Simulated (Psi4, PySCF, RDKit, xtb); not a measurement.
Torsional profile of SMILES c1c[nH]c(-c2ccco2)c1. Scanned: dihedral N3–C4–C5–O9; all other coordinates were relaxed at GFN2-xTB. Points at φ and −φ are mirror images. Heavy atoms are numbered in the order of the SMILES c1c[nH]c(-c2ccco2)c1, hydrogens after them in the order of the atoms that carry them; the mirror image has the same energies with the sign of each dihedral reversed.

Methods: RKS-B3LYP/6-31G* = restricted B3LYP/6-31G*, spherical d, density fitting // GFN2-xTB run with PySCF; GFN1-xTB // GFN2-xTB (xtb); UFF // GFN2-xTB (RDKit); PBE-D3(BJ)/def2-SVP // GFN2-xTB (Psi4).

Energies relative to the lowest point of each profile, in kJ/mol; the last columns give the difference from PBE-D3(BJ):

```csv
φ / °,RKS-B3LYP/6-31G*,GFN1-xTB,UFF,PBE-D3(BJ)/def2-SVP,RKS-B3LYP/6-31G* − PBE-D3(BJ)/def2-SVP,GFN1-xTB − PBE-D3(BJ)/def2-SVP,UFF − PBE-D3(BJ)/def2-SVP
-165,6.3,7.4,1.7,5.7,0.6,1.7,-4.1
-150,8.4,11.4,6.6,8.4,0.0,3.1,-1.7
-135,11.8,17.4,14.9,12.6,-0.8,4.8,2.3
-120,16.0,23.8,24.8,17.7,-1.7,6.1,7.1
-105,19.8,28.8,33.7,22.4,-2.6,6.4,11.3
-90,21.1,30.1,36.8,24.1,-3.1,6.0,12.7
-75,18.5,27.1,32.1,21.4,-2.8,5.7,10.8
-60,13.6,20.8,23.9,15.8,-2.2,5.0,8.1
-45,8.2,13.3,15.9,9.8,-1.5,3.5,6.1
-30,3.8,6.4,9.9,4.6,-0.8,1.8,5.3
-15,1.0,1.7,6.3,1.2,-0.2,0.5,5.1
0,0.0,0.0,5.1,0.0,0.0,0.0,5.1
15,1.0,1.7,6.3,1.2,-0.2,0.5,5.1
30,3.8,6.4,9.9,4.6,-0.8,1.8,5.3
45,8.2,13.3,15.9,9.8,-1.5,3.5,6.1
60,13.6,20.8,23.9,15.8,-2.2,5.0,8.1
75,18.5,27.1,32.1,21.4,-2.8,5.7,10.8
90,21.1,30.1,36.8,24.1,-3.1,6.0,12.7
105,19.8,28.8,33.7,22.4,-2.6,6.4,11.3
120,16.0,23.8,24.8,17.7,-1.7,6.1,7.1
135,11.8,17.4,14.9,12.6,-0.8,4.8,2.3
150,8.4,11.4,6.6,8.4,0.0,3.1,-1.7
165,6.3,7.4,1.7,5.7,0.6,1.7,-4.1
180,5.7,6.0,0.0,4.9,0.9,1.1,-4.9
```

RKS-B3LYP/6-31G* is furthest from PBE-D3(BJ)/def2-SVP at -90 (-3.1 kJ/mol, below); its mean absolute difference over the points is 1.4 kJ/mol.

GFN1-xTB is furthest from PBE-D3(BJ)/def2-SVP at -105 (6.4 kJ/mol, above); its mean absolute difference over the points is 3.8 kJ/mol.

UFF is furthest from PBE-D3(BJ)/def2-SVP at -90 (12.7 kJ/mol, above); its mean absolute difference over the points is 6.6 kJ/mol.
